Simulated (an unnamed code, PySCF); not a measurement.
Precursor series Y CH3-Br. All species are isolated molecules in the gas phase. One relaxed conformer stands for each flexible species; it need not be the lowest.

Quantity: redistribution energy (mixed species minus the weighted end members), in kJ/mol.

Level 1: frozen-core CCSD(T)/def2-TZVPP // PBE-D3(BJ)/def2-SVP (unnamed code)
Level 2: PBE-D3(BJ)/def2-TZVP // PBE-D3(BJ)/def2-SVP (PySCF)
Level 3: M06-2X/6-31G* (LANL2DZ on Y) // PBE-D3(BJ)/def2-SVP (PySCF)
Level 4: PBE/6-31G* (LANL2DZ on Y) // PBE-D3(BJ)/def2-SVP (PySCF)

```csv
species,level 2,level 3,level 4
2 of 3 CH3 replaced by Br: [Y(CH3)(Br)2],-5.74,-13.36,-9.18
1 of 3 CH3 replaced by Br: [Y(CH3)2(Br)],-5.27,-13.31,-9.15
```

What does level 1 give for each?


- 2 of 3 CH3 replaced by Br: [Y(CH3)(Br)2]: -8.23
- 1 of 3 CH3 replaced by Br: [Y(CH3)2(Br)]: -6.52
